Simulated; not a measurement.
Spin states of hydrogen telluride, started from a rough parent molecule geometry. Each multiplicity (1, 3) was relaxed separately, from its own PBE0/def2-TZVP with def2 ECPs geometry; that of the singlet:

```xyz
3

Te     0.0004     0.7780     0.0102
H     -1.1746    -0.3884    -0.0039
H      1.1742    -0.3896    -0.0062
```

Charge 0. Energies are electronic, without zero-point terms. Runs at multiplicity 5 are not shown (unconverged, doubtful or too high), so this orders the listed states alone. The multiplicity alone is fixed; the spatial state is the one that the search reached.

Results with frozen-core CCSD(T)/def2-TZVP with def2 ECPs (unrestricted):

| state | ΔE (kcal/mol) | <S²> of the reference | point group | bonding | Hessian |
|---|---|---|---|---|---|
| singlet | 0.0 | 0.00 | C2v | same bonds | minimum |
| triplet | 70.9 | 2.01 | Cs | separated HTe + H (closest contact H···H 4.2 Å) | very flat minimum (lowest mode 8 cm⁻¹; its symmetry is not resolved) |

- singlet: Bond lengths (Å): Te1–H2 1.651, Te1–H3 1.651; angles (°): H2–Te1–H3 90.4.
- triplet: Distances (Å): Te1–H2 1.656; closest contact between the pieces: H2···H3 4.24.

Frozen orbitals beyond the core potentials: 4. Spin–orbit coupling is left out, which matters for heavy atoms.
triplet: Which piece holds the spin is not read from the run.
triplet: Distances between the pieces and their soft modes are only loosely converged.
